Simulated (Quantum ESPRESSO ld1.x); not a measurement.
Q: The mean radii <r> (bohr) of the occupied orbitals of an atom or ion are listed with their occupations. All-electron calculation, scalar-relativistic Kohn-Sham, LDA (Slater exchange, VWN5 correlation), spin-polarised, spherical densities, point nucleus. Program: ld1.x of Quantum ESPRESSO 7.5.

orbital  occ.      <r>
1s up       1  0.01480
1s down     1  0.01480
2s up       1  0.06221
2s down     1  0.06221
2p up       3  0.05720
2p down     3  0.05720
3s up       1   0.1605
3s down     1   0.1605
3p up       3   0.1636
3p down     3   0.1636
3d up       5   0.1484
3d down     5   0.1484
4s up       1   0.3503
4s down     1   0.3503
4p up       3   0.3754
4p down     3   0.3754
4d up       5   0.3916
4d down     5   0.3916
4f up       7   0.3972
4f down     7   0.3972
5s up       1   0.7491
5s down     1   0.7491
5p up       3   0.8474
5p down     3   0.8473
5d up       5    1.035
5d down     5    1.035
6s up       1    1.758
6s down     1    1.757
6p up       3    2.267
6p down     3    2.252
7s up       1    5.328

Name the element and its charge. Open shells, if any, are filled with parallel spins first.

A: Z = 87, francium, charge 0: Fr in [Rn] 7s1. The 1s radius gives Z: for a bare nucleus <r> = (2 gamma + 1)/(2Z) with gamma = sqrt(1 - (Z/c)^2), 0.01463 bohr for Z = 87, and screening makes it slightly larger (0.01480 here). The occupations add up to 87, and the charge is Z minus that.

The calculation behind this needed 1.1 s of wall time on one thread (processor not recorded).
